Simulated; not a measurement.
All-electron atom: Lu XVI in [Kr] 4d10 4f10.

All-electron calculation, Dirac Kohn-Sham, LB94 model potential, spin-unpolarised, spherical densities, finite nucleus; open shells fill j = l - 1/2 first; Fermi nuclear charge, rms radius 5.37 fm. Program: a radial shooting solver on a logarithmic mesh with Libxc functionals.

Energy parts (hartree):
kinetic: 16201.9406
electron-nucleus: -35407.8090
Hartree: 4994.9692
(The LB94 potential has no energy functional, so no total or exchange-correlation energy is given.)

Orbitals (lengths in bohr, moments of r in powers of bohr; <r^-3> diverges for s and p1/2; r(90%) holds 90 % of the orbital's charge):
| orbital | occ. | eigenvalue (hartree) | <1/r> | <r^-3> | r(90%) | small-component weight |
|---|---|---|---|---|---|---|
| 1s1/2 | 2 | -2341.562 | 82.26 | - | 0.0351 | 7.12e-02 |
| 2s1/2 | 2 | -409.5014 | 19.91 | - | 0.126 | 1.60e-02 |
| 2p1/2 | 2 | -391.8594 | 19.91 | - | 0.111 | 1.61e-02 |
| 2p3/2 | 4 | -350.4372 | 16.99 | 14240 | 0.121 | 1.47e-02 |
| 3s1/2 | 2 | -102.8450 | 7.296 | - | 0.311 | 5.22e-03 |
| 3p1/2 | 2 | -94.93767 | 7.224 | - | 0.303 | 5.18e-03 |
| 3p3/2 | 4 | -86.11106 | 6.476 | 3162 | 0.322 | 4.77e-03 |
| 3d3/2 | 4 | -72.57751 | 6.371 | 544.6 | 0.295 | 4.66e-03 |
| 3d5/2 | 6 | -70.64411 | 6.191 | 469.4 | 0.300 | 4.54e-03 |
| 4s1/2 | 2 | -30.21561 | 3.077 | - | 0.681 | 1.72e-03 |
| 4p1/2 | 2 | -26.98625 | 2.978 | - | 0.697 | 1.64e-03 |
| 4p3/2 | 4 | -24.93428 | 2.717 | 734.9 | 0.741 | 1.48e-03 |
| 4d3/2 | 4 | -19.57198 | 2.525 | 112.4 | 0.784 | 1.32e-03 |
| 4d5/2 | 6 | -19.18454 | 2.463 | 95.17 | 0.798 | 1.28e-03 |
| 4f5/2 | 6 | -12.46976 | 2.124 | 18.88 | 0.907 | 9.83e-04 |
| 4f7/2 | 4 | -12.39337 | 2.103 | 18.18 | 0.915 | 9.69e-04 |
| 5s1/2 | 0 | -12.90119 | 1.418 | - | 1.36 | 5.69e-04 |
| 5p1/2 | 0 | -11.71266 | 1.350 | - | 1.43 | 5.30e-04 |
| 5p3/2 | 0 | -11.17716 | 1.273 | 196.7 | 1.49 | 4.99e-04 |

The highest occupied level is 4f7/2 at -337.24 eV. The configuration is held as typed, so some empty levels lie below it. Summed over all electrons, <r^2> = 10.29 bohr^2, which gives a Langevin (diamagnetic) susceptibility term of -8.15 x 10^-6 cm^3/mol. For comparison, the ionisation energy in NIST's Atomic Spectra Database is 361 eV (theoretical). In exact Kohn-Sham theory the highest level is minus the ionisation energy, but local and semilocal functionals leave it too shallow, through self-interaction and a potential that decays too fast; potentials with the right tail come closer. The density falls to 0.001 e/bohr^3 at r = 1.77 bohr.

Beside tabulated values, note that spin-unpolarised runs miss the spin-polarisation part of the exchange energy of open shells.

The calculation behind this needed 0.13 s of wall time on one thread (processor not recorded).
